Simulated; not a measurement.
Values are calculated unless marked as measured or tabulated.
Problem. Ac, configuration [Rn] 6d1 7s1 7d1 (not the ground configuration). Code: a radial shooting solver on a logarithmic mesh with Libxc functionals. Model: scalar-relativistic Kohn-Sham, LDA (Slater exchange, VWN5 correlation), spin-polarised, spherical densities, point nucleus; open shells are filled with parallel spins first (spin-orbit coupling, left out, can overturn this in heavy ions). Some entries of the table are withheld. Estimate them.

orbital,occ.,eigenvalue (hartree),<r> (bohr),r(max) (bohr)
1s up,1,-3933.911,0.01432,0.008610
1s down,1,-3933.911,0.01432,0.008610
2s up,1,-726.3689,0.06019,0.05079
2s down,1,-726.3683,0.06019,0.05079
2p up,3,-609.9365,0.05564,0.04304
2p down,3,-609.9360,0.05564,0.04304
3s up,1,-181.2065,0.1553,0.1436
3s down,1,-181.2061,0.1553,0.1436
3p up,3,-148.6200,0.1588,0.1455
3p down,3,-148.6196,0.1588,0.1455
3d up,5,-118.9315,0.1443,0.1187
3d down,5,-118.9310,0.1443,0.1187
4s up,1,-45.07948,0.3378,0.3203
4s down,1,-45.07883,0.3378,0.3203
4p up,3,-34.42441,0.3628,0.3410
4p down,3,-34.42373,0.3628,0.3410
4d up,5,-23.23097,0.3776,0.3447
4d down,5,-23.23020,0.3775,0.3447
4f up,7,-11.17956,0.3788,0.3016
4f down,7,-11.17875,0.3788,0.3016
5s up,1,-9.77679,0.7135,0.6732
5s down,1,-9.77488,0.7135,0.6732
5p up,3,-6.55142,0.8046,0.7483
5p down,3,-6.54938,0.8045,0.7482
5d up,5,-3.06303,0.9612,0.8574
5d down,5,-3.06051,0.9609,0.8573
6s up,1,-1.61896,1.598,1.459
6s down,1,-1.61020,1.593,1.457
6p up,3,-0.86469,1.975,1.749
6p down,3,-0.84855,1.958,1.743
7s up,1,(1),4.009,3.570
7s down,0,(2),4.090,3.578
6d up,1,-0.19634,3.232,2.610
6d down,0,-0.16384,3.228,2.556
7p up,0,-0.11678,5.514,4.732
7p down,0,-0.09115,5.895,4.934
7d up,1,(3),11.26,10.19
7d down,0,(4),12.43,11.15

Solution. 
(1) 7s up eigenvalue (hartree): -0.24620
(2) 7s down eigenvalue (hartree): -0.21033
(3) 7d up eigenvalue (hartree): -0.02870
(4) 7d down eigenvalue (hartree): -0.02010

Run time: the run behind this needed 0.5 s on one thread (processor not recorded).
